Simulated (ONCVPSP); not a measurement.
## Building the ONCV potential for Cr (PBE, fully relativistic).

```json
{
 "Element": "chromium",
 "Generator": "ONCVPSP 4.0.1",
 "Type": "optimised norm-conserving Vanderbilt (ONCV)",
 "Functional": "PBE",
 "Relativity": "fully relativistic",
 "Frozen core": "[Ne]",
 "Valence charge": "14",
 "Reference configuration": "3s2 3p6 3d5 4s1",
 "Partial waves": "3s+4s: rc 1.50 bohr, ncon 4, nbas 7, qcut 8.9 1/bohr, 2 projectors; 3p: rc 1.05 bohr, ncon 4, nbas 8, qcut 7 1/bohr, 2 projectors, debl 4 Ha; 3d: rc 2.25 bohr, ncon 4, nbas 8, qcut 5.7 1/bohr, 2 projectors, debl 0.7 Ha",
 "Local potential": "polynomial inside 1.00 bohr (lpopt 4, dvloc0 1 Ha)",
 "Core correction": "Teter function, fcfact 3.25, rcfact 1.55"
}
```

Open shells are filled in proportion to 2j + 1.

What the tests gave:

| Item | Value |
| --- | --- |
| Cutoffs needed | 25 Ha and 45 Ha (the cutoffs (Ha) at which the residual kinetic energy of the hardest occupied pseudo-wave falls to 1 and 0.1 mHa per electron) |
| Ghost test | no bound ghost flagged; no localised positive-energy state flagged |
| Configuration tests | 1 of 4 tests not solved or not reliable |
| rms error of d²Exc/dni dnj | 7.87 mHa without and 4.97 mHa with the model core |

Generation and tests took about 7.1 s on one core of a shared server CPU.
